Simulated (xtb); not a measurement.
C12H30O6Sn3, SMILES C[C](C)(C)[Sn]1([OH])[O][Sn]([O][Sn]([C](C)(C)C)([O]1)[OH])([OH])[C](C)(C)C. All values are semi-empirical tight-binding results from xtb (GFN2-xTB unless named), good for trends rather than for accurate numbers. The structure is a stationary point at GFN2-xTB. One conformer was computed; it need not be the lowest.

For metal compounds this method's bond lengths and energies can be far off.

orbital gap: 3.00 eV
zero-point energy: 251.7 kcal/mol
G − E(el) at 298.15 K (modified RRHO): 210.5 kcal/mol
